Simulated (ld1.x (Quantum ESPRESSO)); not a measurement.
# osmium PAW: all-electron and pseudo phase curves

```
Element                 : Os
Generator               : ld1.x (Quantum ESPRESSO) 7.5
Type                    : PAW
Functional              : PBE
Relativity              : scalar-relativistic
Frozen core             : [Kr] 4d10 4f14 5s2
Valence charge          : 14
Reference configuration : 5p6 5d6 6s2 6p0
Partial waves           : 6s (bound): rcut 1.90, rcutus 2.25 bohr; 6s channel at 3.45 Ry: rcut 1.90, rcutus 2.25 bohr; 5p (bound): rcut 2.30, rcutus 2.55 bohr; 6p (bound, empty): rcut 2.30, rcutus 2.55 bohr; 5d (bound): rcut 1.35, rcutus 1.85 bohr; 5d channel at 2.15 Ry: rcut 1.35, rcutus 1.85 bohr
Local potential         : all-electron potential smoothed inside 1.85 bohr (lloc = -1)
Core correction         : Bessel-smoothed model core inside 1.20 bohr
Augmentation charge     : PSQ, inside the norm-conserving radii
```

The phase is arctan(r·u′/u) with u = r·R(r), unwrapped; energies in Ry, scanned from -6 to 5 Ry. A pole is an energy at which the radial function vanishes at the test radius. The pseudo phase is shifted by a multiple of π to meet the all-electron one at the reference energy, and phase errors are pseudo minus all-electron; the curves can meet again beyond the range given. Levels narrower than the energy grid can be missing from the lists of poles. Where the grid stepped over a known ghost or core level, its pole and its step of π were put in at the level’s energy.

| channel | radius (bohr) | reference energy (Ry) | poles, all-electron | poles, pseudo | unbroken range about the reference energy with phases within 0.05 rad | phase error 1 Ry above the reference energy (rad) |
| --- | --- | --- | --- | --- | --- | --- |
| s | 2.75 | -0.45 | 1.41 | -3.95, 1.41 | -4.0 to 4.9 | -0.000 |
| p | 2.75 | -0.09 | -3.70, 2.96 | -3.70, 2.65 | below 3.4 | -0.016 |
| d | 2.75 | -0.46 | -0.09 | -0.09 | the whole range | -0.000 |

Note: ghost state, extra bound levels that the all-electron valence spectrum of the same l lacks: s at -53.8 eV. A true bound ghost makes a file unfit for plane-wave use.

Phases in the s channel:

```csv
E (Ry),all-electron,pseudo
-6.00,1.411,4.550
-5.48,1.401,4.541
-4.96,1.389,4.529
-4.44,1.375,4.516
-3.92,1.358,1.361
-3.40,1.336,1.335
-2.88,1.304,1.304
-2.36,1.258,1.257
-1.84,1.178,1.177
-1.32,1.010,1.009
-0.80,0.484,0.483
-0.28,-0.783,-0.783
0.24,-1.297,-1.297
0.76,-1.467,-1.468
1.28,-1.554,-1.555
1.80,-1.613,-1.614
2.32,-1.664,-1.664
2.84,-1.715,-1.715
3.36,-1.779,-1.779
3.88,-1.877,-1.878
4.40,-2.074,-2.079
4.92,-2.653,-2.699
```

The calculation behind this took 1.1 s on one thread (processor not recorded).
